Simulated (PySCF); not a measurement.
Predicted microwave data (PBE0/pcSseg-1 in PySCF (dipole) on a GFN2-xTB geometry, gas phase) for one isomer of C8H13NSi:

* Rotational constants: A = 2462, B = 690.2, C = 593.7 MHz
* Dipole components: |μa| = 0.33 D, |μb| = 1.75 D, |μc| = 0.04 D
* Inertial defect: -86.32 u·Å²
* κ: -0.90

**Question.** Which structure is it? (One computed conformer of each.)
A. `[CH3:1]/[N:2]=[CH:3]/[C:4]1=[CH:5][SiH2:6][C@H:7]2[CH2:8][C@@H:9]1[CH2:10]2` with N2–C3–C4–C5 -1°
B. `[cH:1]1[cH:2][cH:3][n:4]([SiH2:5][CH2:6][CH:7]2[CH2:8][CH2:9]2)[cH:10]1` with C3–N4–Si5–C6 -82°, N4–Si5–C6–C7 -60°, Si5–C6–C7–C8 150°
C. `[CH2:1]=[C:2]([CH3:3])[C@@H:4]1[CH2:5][SiH2:6][C@H:7]1[CH2:8][C:9]#[N:10]` with C1–C2–C4–C5 -142°, Si6–C7–C8–C9 -74°, C2–C4–C5–Si6 -137°, C4–C5–Si6–C7 12°, C5–Si6–C7–C8 -130°, C2–C4–C7–Si6 140°
D. `[CH:1]#[C:2][CH2:3][Si@:4]([CH3:5])([C:6]#[N:7])[CH:8]([CH3:9])[CH3:10]` with C2–C3–Si4–C5 -67°, C3–Si4–C8–C9 177°
E. `[CH3:1][CH2:2][CH2:3]/[CH:4]=[CH:5]/[C:6]([C:7]#[N:8])=[CH:9]/[SiH3:10]` with C1–C2–C3–C4 177°, C2–C3–C4–C5 117°, C4–C5–C6–C7 -2°

**Answer.** A. It is C/N=C/C1=C[SiH2][C@H]2C[C@@H]1C2, an asymmetric top. The candidates at the same level (rigid rotor, commonest isotopes):

```json
{"SMILES": "c1ccn([SiH2]CC2CC2)c1", "A (MHz)": "1817", "B (MHz)": "825.3", "C (MHz)": "666.5", "μa (D)": "1.61", "μb (D)": "0.76", "μc (D)": "0.01", "Δ (u·Å²)": "-132.18", "point group": "C1", "rotor": "asymmetric top"}
{"SMILES": "C/N=C/C1=C[SiH2][C@H]2C[C@@H]1C2", "A (MHz)": "2462", "B (MHz)": "690.2", "C (MHz)": "593.7", "μa (D)": "0.33", "μb (D)": "1.75", "μc (D)": "0.04", "Δ (u·Å²)": "-86.32", "point group": "near Cs", "rotor": "asymmetric top"}
{"SMILES": "CCC/C=C/C(C#N)=C/[SiH3]", "A (MHz)": "2998", "B (MHz)": "375.0", "C (MHz)": "345.4", "μa (D)": "1.70", "μb (D)": "3.29", "μc (D)": "0.15", "Δ (u·Å²)": "-53.00", "point group": "C1", "rotor": "near-prolate asymmetric top"}
{"SMILES": "C=C(C)[C@@H]1C[SiH2][C@H]1CC#N", "A (MHz)": "1533", "B (MHz)": "782.5", "C (MHz)": "600.0", "μa (D)": "3.86", "μb (D)": "0.99", "μc (D)": "1.33", "Δ (u·Å²)": "-133.24", "point group": "C1", "rotor": "asymmetric top"}
{"SMILES": "C#CC[Si@](C)(C#N)C(C)C", "A (MHz)": "1284", "B (MHz)": "838.9", "C (MHz)": "716.7", "μa (D)": "2.50", "μb (D)": "1.89", "μc (D)": "1.70", "Δ (u·Å²)": "-290.98", "point group": "C1", "rotor": "asymmetric top"}
```

`CCC/C=C/C(C#N)=C/[SiH3]` has B 46 % too low; `C=C(C)[C@@H]1C[SiH2][C@H]1CC#N` has A 38 % too low; `c1ccn([SiH2]CC2CC2)c1` has A 26 % too low; `C#CC[Si@](C)(C#N)C(C)C` has A 48 % too low. No structure here is proved a minimum.

Timing: 5 timed runs behind this (PBE0/pcSseg-1 NMR shielding; inputs of 23 atoms) took 31 s to 2.8 min of wall time each (median 1.9 min), on one thread of various AMD EPYC, Arm Neoverse and Intel Xeon processors. The hosts were shared with other jobs, which can slow a run.
